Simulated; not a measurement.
Values are calculated unless marked as measured or tabulated.
Q: Rn4+, configuration [Xe] 4f14 5d9.75 6s2 6p2 7p0.25 (fractional occupations, a model configuration). Code: a radial shooting solver on a logarithmic mesh with Libxc functionals. Model: Dirac Kohn-Sham, XLYP, spin-unpolarised, spherical densities, finite nucleus; open shells fill j = l - 1/2 first; Fermi nuclear charge, rms radius 5.6915 fm.

Spin-orbit splittings of the eigenvalues, e(l+1/2) - e(l-1/2), with zeta = 2 splitting/(2l+1) and mean radii in bohr:

shell  occ.  splitting (eV)  zeta (eV)  <r> j=l-1/2  <r> j=l+1/2
2p        6            2751       1834      0.05102      0.06045
3p        6           622.3      414.9       0.1532       0.1703
3d       10           130.3      52.12       0.1475       0.1526
4p        6           156.5      104.3       0.3563       0.3915
4d       10           29.15      11.66       0.3923       0.4033
4f       14               ?          ?       0.4042       0.4100
5p        6           32.92      21.95       0.8097       0.8928
5d     9.75           4.532      1.813        1.045        1.077
6p        2           5.349      3.566        1.948        2.141
6d        0          0.5941     0.2376        2.816        2.879
7p     0.25           1.559      1.039        3.959        4.236

Estimate the 4f splitting.

A: 7.048 eV (zeta = 2.014 eV).

Time and hardware: the calculation behind this took 0.18 s (wall time) on one thread of Arm Neoverse V2. The host was shared, so the time is rough.
